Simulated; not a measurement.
Nudged elastic band run: ClF2H5HfN2

input.yaml

```yaml
crystal:
  periodic: [false, false, false]
  atoms:
    - { symbol: Hf, position_ang: [0.001281, -0.032542, 0.061473] }
    - { symbol: Cl, position_ang: [0.320653, -0.169225, 2.50224] }
    - { symbol: "N", position_ang: [1.875805, -0.061653, -0.718149] }
    - { symbol: H, position_ang: [2.589761, -0.749478, -0.545205] }
    - { symbol: H, position_ang: [2.263476, 0.656349, -1.307619] }
    - { symbol: F, position_ang: [-0.642517, 1.652369, -0.623085] }
    - { symbol: "N", position_ang: [-0.842656, -1.707924, -0.749336] }
    - { symbol: H, position_ang: [-1.781648, -2.033198, -0.597245] }
    - { symbol: H, position_ang: [-0.402706, -2.306902, -1.425689] }
    - { symbol: F, position_ang: [-2.282877, 0.051994, 1.119959] }
    - { symbol: H, position_ang: [-2.144872, 0.040209, 2.022054] }
basis:
  gaussian: { orbitals: def2-SVP }
hamiltonian:
  xc: hf
neb:
  order_check: false
  images: 5
  f_tol: 0.05
  max_iterations: 60
  final_atoms:
    - { symbol: Hf, position_ang: [-0.48527912, 0.162259, -0.6182942] }
    - { symbol: Cl, position_ang: [0.25469724, -0.98600406, 3.10941822] }
    - { symbol: "N", position_ang: [1.53749833, 0.19208243, -0.38008764] }
    - { symbol: H, position_ang: [2.02751797, -0.15208715, 0.42942556] }
    - { symbol: H, position_ang: [2.21133864, 0.59001571, -1.01267976] }
    - { symbol: F, position_ang: [-0.94881087, 1.36454541, -2.05447642] }
    - { symbol: "N", position_ang: [-1.06164502, -1.74303941, -1.08184549] }
    - { symbol: H, position_ang: [-2.0107514, -2.05699417, -1.19982715] }
    - { symbol: H, position_ang: [-0.45437057, -2.5325999, -1.21692398] }
    - { symbol: F, position_ang: [-1.42665897, 0.70082394, 1.00553004] }
    - { symbol: H, position_ang: [-0.68983623, -0.19900281, 2.75915881] }
  initial_path:
    images:
      - { positions_ang: [[0.001281, -0.032542, 0.061473], [0.320653, -0.169225, 2.50224], [1.875805, -0.061653, -0.718149], [2.589761, -0.749478, -0.545205], [2.263476, 0.656349, -1.307619], [-0.642517, 1.652369, -0.623085], [-0.842656, -1.707924, -0.749336], [-1.781648, -2.033198, -0.597245], [-0.402706, -2.306902, -1.425689], [-2.282877, 0.051994, 1.119959], [-2.144872, 0.040209, 2.022054]] }
      - { positions_ang: [[0.00111904, -0.02174188, 0.04075363], [0.20017406, -0.10817165, 2.62448639], [1.94894668, -0.04418671, -0.71419265], [2.59104223, -0.809466, -0.65522541], [2.37613762, 0.7397536, -1.16366522], [-0.73426838, 1.63983341, -0.6424877], [-0.90651078, -1.74007415, -0.74716309], [-1.71464286, -2.16077686, -0.42191509], [-0.59666472, -2.22417283, -1.54068297], [-2.24627962, 0.03769531, 0.97555802], [-1.96535327, 0.03130676, 1.9839321]] }
      - { positions_ang: [[0.00095707, -0.01094176, 0.02003427], [0.07969512, -0.0471183, 2.74673278], [2.02208836, -0.02672041, -0.7102363], [2.59232346, -0.869454, -0.76524583], [2.48879925, 0.8231582, -1.01971144], [-0.82601976, 1.62729782, -0.66189041], [-0.97036555, -1.7722243, -0.74499019], [-1.64763772, -2.28835571, -0.24658518], [-0.79062344, -2.14144367, -1.65567694], [-2.20968225, 0.02339662, 0.83115704], [-1.78583454, 0.02240451, 1.9458102]] }
      - { positions_ang: [[0.00079511, -0.00014164, -0.0006851], [-0.04078382, 0.01393505, 2.86897918], [2.09523004, -0.00925412, -0.70627995], [2.59360469, -0.929442, -0.87526624], [2.60146087, 0.9065628, -0.87575766], [-0.91777115, 1.61476223, -0.68129311], [-1.03422033, -1.80437445, -0.74281728], [-1.58063257, -2.41593457, -0.07125528], [-0.98458215, -2.0587145, -1.77067091], [-2.17308487, 0.00909793, 0.68675606], [-1.60631582, 0.01350227, 1.90768831]] }
      - { positions_ang: [[-0.16122963, 0.05399191, -0.2065548], [0.05770986, -0.31937799, 2.94912552], [1.90931947, 0.05785806, -0.59754918], [2.40490912, -0.67032371, -0.44036897], [2.47142013, 0.8010471, -0.92139836], [-0.92811772, 1.53135662, -1.13902088], [-1.04336189, -1.78392944, -0.85582669], [-1.72400552, -2.29628777, -0.4474459], [-0.80784496, -2.2166763, -1.5860886], [-1.92427624, 0.23967326, 0.79301405], [-1.30082262, -0.05733276, 2.19151181]] }
      - { positions_ang: [[-0.32325438, 0.10812545, -0.4124245], [0.15620355, -0.65269102, 3.02927187], [1.7234089, 0.12497025, -0.48881841], [2.21621355, -0.41120543, -0.00547171], [2.34137939, 0.69553141, -0.96703906], [-0.9384643, 1.44795102, -1.59674865], [-1.05250346, -1.76348442, -0.96883609], [-1.86737846, -2.17664097, -0.82363652], [-0.63110776, -2.3746381, -1.40150629], [-1.6754676, 0.4702486, 0.89927205], [-0.99532942, -0.12816778, 2.47533531]] }
      - { positions_ang: [[-0.48527912, 0.162259, -0.6182942], [0.25469724, -0.98600406, 3.10941822], [1.53749833, 0.19208243, -0.38008764], [2.02751797, -0.15208715, 0.42942556], [2.21133864, 0.59001571, -1.01267976], [-0.94881087, 1.36454541, -2.05447642], [-1.06164502, -1.74303941, -1.08184549], [-2.0107514, -2.05699417, -1.19982715], [-0.45437057, -2.5325999, -1.21692398], [-1.42665897, 0.70082394, 1.00553004], [-0.68983623, -0.19900281, 2.75915881]] }
```

Launched with:

```bash
$ dft run input.yaml --threads 2 --pin off --max-ram 3072MiB --backend cpu --events-out ev --progress --plain --runs-dir out
```

Output, in part (warnings, iteration lines, the closing report on the highest movable image, with atoms numbered from 0):

```
NEB end point (image 0): max|allowed force component| = 2.986e-2 eV/Å (the criterion of neb.relax_end_points is 1.000e-2)
NEB end point (image 6): max|allowed force component| = 2.499e-2 eV/Å (the criterion of neb.relax_end_points is 1.000e-2)
NEB iter   1: max|band force component| = 1.009e1 eV/Å  barrier→ = 4.0130 eV  barrier← = 3.8919 eV  Δτ_max = 0.2000 Å  (269 SCF iters)
NEB iter   2: max|band force component| = 3.598e0 eV/Å  barrier→ = 1.9141 eV  barrier← = 1.7931 eV  Δτ_max = 0.2000 Å  (208 SCF iters)
NEB iter   3: max|band force component| = 1.943e0 eV/Å  barrier→ = 1.2509 eV  barrier← = 1.1298 eV  Δτ_max = 0.2000 Å  (194 SCF iters)
NEB iter   4: max|band force component| = 1.475e0 eV/Å  barrier→ = 1.1132 eV  barrier← = 0.9922 eV  Δτ_max = 0.1002 Å  (188 SCF iters)
NEB iter   5: max|band force component| = 1.322e0 eV/Å  barrier→ = 0.9859 eV  barrier← = 0.8649 eV  Δτ_max = 0.2000 Å  (190 SCF iters)
NEB iter   6: max|band force component| = 9.384e-1 eV/Å  barrier→ = 0.7870 eV  barrier← = 0.6659 eV  Δτ_max = 0.1955 Å  (190 SCF iters)
NEB iter   7: max|band force component| = 5.153e-1 eV/Å  barrier→ = 0.6047 eV  barrier← = 0.4836 eV  Δτ_max = 0.1945 Å  (186 SCF iters)
NEB iter   8: max|band force component| = 6.155e-1 eV/Å  barrier→ = 0.6230 eV  barrier← = 0.5020 eV  Δτ_max = 0.1003 Å  (185 SCF iters)
NEB iter   9: max|band force component| = 4.930e-1 eV/Å  barrier→ = 0.6221 eV  barrier← = 0.5010 eV  CI = image 3  Δτ_max = 0.1008 Å  (192 SCF iters)
NEB iter  10: max|band force component| = 5.261e-1 eV/Å  barrier→ = 0.6823 eV  barrier← = 0.5612 eV  CI = image 3  Δτ_max = 0.1158 Å  (191 SCF iters)
NEB iter  11: max|band force component| = 6.295e-1 eV/Å  barrier→ = 0.7312 eV  barrier← = 0.6101 eV  CI = image 3  Δτ_max = 0.1778 Å  (193 SCF iters)
NEB iter  12: max|band force component| = 3.227e-1 eV/Å  barrier→ = 0.7782 eV  barrier← = 0.6571 eV  CI = image 3  Δτ_max = 0.0748 Å  (190 SCF iters)
NEB iter  13: max|band force component| = 2.121e-1 eV/Å  barrier→ = 0.7681 eV  barrier← = 0.6470 eV  CI = image 3  Δτ_max = 0.1240 Å  (194 SCF iters)
NEB iter  14: max|band force component| = 2.062e-1 eV/Å  barrier→ = 0.7579 eV  barrier← = 0.6368 eV  CI = image 3  Δτ_max = 0.0825 Å  (189 SCF iters)
NEB iter  15: max|band force component| = 2.213e-1 eV/Å  barrier→ = 0.7493 eV  barrier← = 0.6282 eV  CI = image 3  Δτ_max = 0.0413 Å  (191 SCF iters)
NEB iter  16: max|band force component| = 2.246e-1 eV/Å  barrier→ = 0.7447 eV  barrier← = 0.6236 eV  CI = image 3  Δτ_max = 0.0207 Å  (198 SCF iters)
NEB iter  17: max|band force component| = 1.837e-1 eV/Å  barrier→ = 0.7420 eV  barrier← = 0.6209 eV  CI = image 3  Δτ_max = 0.0207 Å  (203 SCF iters)
NEB iter  18: max|band force component| = 7.914e-2 eV/Å  barrier→ = 0.7395 eV  barrier← = 0.6185 eV  CI = image 3  Δτ_max = 0.0413 Å  (189 SCF iters)
NEB iter  19: max|band force component| = 6.513e-2 eV/Å  barrier→ = 0.7354 eV  barrier← = 0.6143 eV  CI = image 3  Δτ_max = 0.0413 Å  (200 SCF iters)
NEB iter  20: max|band force component| = 8.681e-2 eV/Å  barrier→ = 0.7318 eV  barrier← = 0.6108 eV  CI = image 3  Δτ_max = 0.0207 Å  (198 SCF iters)
NEB iter  21: max|band force component| = 5.225e-2 eV/Å  barrier→ = 0.7302 eV  barrier← = 0.6091 eV  CI = image 3  Δτ_max = 0.0207 Å  (204 SCF iters)
NEB iter  22: max|band force component| = 8.637e-2 eV/Å  barrier→ = 0.7287 eV  barrier← = 0.6076 eV  CI = image 3  Δτ_max = 0.0103 Å  (204 SCF iters)
NEB iter  23: max|band force component| = 3.968e-2 eV/Å  barrier→ = 0.7279 eV  barrier← = 0.6068 eV  CI = image 3  Δτ_max = 0.0206 Å  (175 SCF iters)
NEB iter  24: max|band force component| = 3.675e-2 eV/Å  barrier→ = 0.7265 eV  barrier← = 0.6054 eV  CI = image 3  Δτ_max = 0.0412 Å  (42 SCF iters)
NEB iter  25: max|band force component| = 1.113e-1 eV/Å  barrier→ = 0.7239 eV  barrier← = 0.6028 eV  CI = image 3  Δτ_max = 0.0824 Å  (40 SCF iters)
NEB iter  26: max|band force component| = 1.030e-1 eV/Å  barrier→ = 0.7211 eV  barrier← = 0.6000 eV  CI = image 3  Δτ_max = 0.0599 Å  (195 SCF iters)
NEB iter  27: max|band force component| = 8.366e-2 eV/Å  barrier→ = 0.7198 eV  barrier← = 0.5988 eV  CI = image 3  Δτ_max = 0.0302 Å  (200 SCF iters)
NEB iter  28: max|band force component| = 4.627e-2 eV/Å  barrier→ = 0.7191 eV  barrier← = 0.5980 eV  CI = image 3  Δτ_max = 0.0243 Å  (200 SCF iters)
NEB iter  29: max|band force component| = 5.609e-2 eV/Å  barrier→ = 0.7186 eV  barrier← = 0.5975 eV  CI = image 3  Δτ_max = 0.0485 Å  (41 SCF iters)
NEB iter  30: max|band force component| = 4.321e-2 eV/Å  barrier→ = 0.7183 eV  barrier← = 0.5973 eV  CI = image 3  Δτ_max = 0.0000 Å  (397 SCF iters)
Total energy: -22245.61710703 eV, -817.5113500627 hartree
Atom 0 at    -0.353004    -0.028513    -0.173389 Å, force    -0.003243     0.003033    -0.001679 eV/Å
Atom 1 at     0.218487    -0.868794     2.445382 Å, force    -0.000917    -0.000883    -0.000991 eV/Å
Atom 2 at     1.658964     0.130793    -0.428254 Å, force    -0.003507     0.001015     0.000594 eV/Å
Atom 3 at     2.375054    -0.203706     0.192335 Å, force     0.001951     0.001710    -0.000913 eV/Å
Atom 4 at     2.094883     0.604657    -1.201644 Å, force     0.003961    -0.000326     0.001197 eV/Å
Atom 5 at    -0.986782     1.323911    -1.380089 Å, force    -0.001380    -0.004992     0.002131 eV/Å
Atom 6 at    -1.038289    -1.780546    -0.937884 Å, force     0.000741     0.008475     0.000655 eV/Å
Atom 7 at    -1.987475    -1.942789    -1.231238 Å, force     0.003152    -0.003599    -0.004303 eV/Å
Atom 8 at    -0.497440    -2.600481    -1.151261 Å, force    -0.004990    -0.004602     0.002524 eV/Å
Atom 9 at    -1.588871     0.667058     1.409992 Å, force     0.002007     0.002544    -0.001160 eV/Å
Atom 10 at    -0.941826     0.038409     2.195446 Å, force     0.002226    -0.002375     0.001948 eV/Å
Dipole moment:     0.201588    -0.337634    -0.143967 e Å
```

The forces met the threshold. The band force fell under the threshold earlier too, but the program's further tests of the path sent the band on. A vibrational analysis at the climbing image gives one clearly imaginary mode, 1085i cm⁻¹: a first-order saddle point. The orbitals stay closed-shell, which can raise the energy where a bond breaks towards radicals; this wasn't checked here.

Final band (atoms are numbered from 1 in the order of the input):

```json
{"image": "0", "path coordinate (Å)": "0.00", "energy (kJ/mol)": "0.0", "Hf1–Cl2 (Å)": "2.47", "F10–H11 (Å)": "0.91", "Cl2–H11 (Å)": "2.52"}
{"image": "1", "path coordinate (Å)": "0.94", "energy (kJ/mol)": "4.8", "Hf1–Cl2 (Å)": "2.48", "F10–H11 (Å)": "0.92", "Cl2–H11 (Å)": "2.40"}
{"image": "2", "path coordinate (Å)": "1.88", "energy (kJ/mol)": "16.2", "Hf1–Cl2 (Å)": "2.52", "F10–H11 (Å)": "0.92", "Cl2–H11 (Å)": "2.19"}
{"image": "3", "path coordinate (Å)": "2.82", "energy (kJ/mol)": "69.3", "Hf1–Cl2 (Å)": "2.81", "F10–H11 (Å)": "1.20", "Cl2–H11 (Å)": "1.49"}
{"image": "4", "path coordinate (Å)": "3.34", "energy (kJ/mol)": "31.4", "Hf1–Cl2 (Å)": "3.08", "F10–H11 (Å)": "1.72", "Cl2–H11 (Å)": "1.30"}
{"image": "5", "path coordinate (Å)": "3.87", "energy (kJ/mol)": "15.2", "Hf1–Cl2 (Å)": "3.48", "F10–H11 (Å)": "2.02", "Cl2–H11 (Å)": "1.28"}
{"image": "6", "path coordinate (Å)": "4.39", "energy (kJ/mol)": "11.7", "Hf1–Cl2 (Å)": "3.97", "F10–H11 (Å)": "2.10", "Cl2–H11 (Å)": "1.28"}
```

The run took 6 min on 2 threads of Arm Neoverse V1 (shared host), peak memory 0.32 GiB.
